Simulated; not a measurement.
Reactions of C3H6FN, SMILES `CC(F)=CN`.

Isolated molecules relaxed with PBE0-D4/def2-TZVP; ΔE leaves out vibrations. CCSD(T)/CBS adds triple-zeta CCSD(T) − MP2 to the extrapolated MP2 energy (def2 sets, frozen cores). This one scheme is used for every species. Double bonds are as drawn, so ΔE can hold a change between cis and trans. def2 core potentials past Kr. For Br, Hf outer-core shells are correlated without core-valence functions, which leaves a few kJ/mol of doubt a bond. Scalar relativity is left out up to krypton. One conformer a species, not always the lowest.

(1) Order these by ΔE at CCSD(T)/CBS, lowest first. (Estimate.)
A. `C/C(F)=C/N` + `[OH][Hf]([F])([SH])[Cl]` → `C[S][Hf]([OH])([F])[Cl]` + `N/C=C\F`
B. `C/C(F)=C/N` + H–F → `NC=C(F)F` + CH₄
C. `C/C(F)=C/N` + `COC(C)C` → `COC(C)(C)C` + `N/C=C\F`
D. `C/C(F)=C/N` + HBr → `C/C(F)=C/Br` + NH₃

Largest T1 diagnostic: 0.015, for `[OH][Hf]([F])([SH])[Cl]`.

Answers

(1) D (+0.03 eV), C (+0.12 eV), A (+0.44 eV), B (+0.59 eV).

Wall-clock times of runs on species here: PBE0-D4/def2-TZVP vibrational analysis (8 runs), 1.2 s to 4 min each. They ran on 2 to 4 threads of various AMD EPYC, Arm Neoverse and Intel Xeon processors (where recorded). Some shared hosts; development build.
